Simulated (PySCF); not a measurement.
Method: PBE0-D4/def2-TZVP run with PySCF 2.14.0. All species are isolated molecules in the gas phase. One relaxed conformer stands for a flexible species; it need not be the lowest. Excitations are Tamm–Dancoff values on a coarser integration grid. The basis has no diffuse functions, so Rydberg states are missing or too high.

Reference species (SMILES): `C/C=N\C` (neutral, multiplicity 1).

```json
{
 "S1 excitation (TDA)": "5.00 eV",
 "S1 oscillator strength": "0.000",
 "HOMO": "-6.91 eV"
}
```

After one change: the S1 excitation (TDA) increases by 0.46 eV; the S1 oscillator strength stays essentially unchanged; the HOMO rises by 1.18 eV.

**Question.** Name the change that produced these shifts. The new species is one of these.
A) `C=NCC` (C–N–C–C torsion 122°)
B) `C/C=C\N`
C) `NC1CC1`
D) `C=CNC` (C–C–N–C torsion 152°)

**Answer.** B, `C/C=C\N`
